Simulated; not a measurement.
Species: BiF, net charge 0, triplet state. 
Coordinates optimised at B3LYP-D3(BJ)/def2-TZVP:
```
Bi
F 1 2.0411
```
Charge 0, spin multiplicity 3.

Parts of the frozen-core correlation energy in def2-SVP (hartree). Frozen orbitals: 10; correlated occupied orbitals by spin: 7 and 5; virtual: 23 and 25.

```csv
term,value
reference (HF),-312.92987
MP2 opposite-spin,[?]
MP2 same-spin,-0.06620
CCSD correlation,[?]
(T),-0.00455
CCSDT minus CCSD(T),-0.00046
CCSDT(Q) minus CCSD(T),[?]
T1 diagnostic,0.020
largest doubles amplitude,0.061
<S^2> of the reference,2.011
```

Fill in the missing entries.


- MP2 opposite-spin, value: -0.17458
- CCSD correlation, value: -0.24977
- CCSDT(Q) minus CCSD(T), value: -0.00117
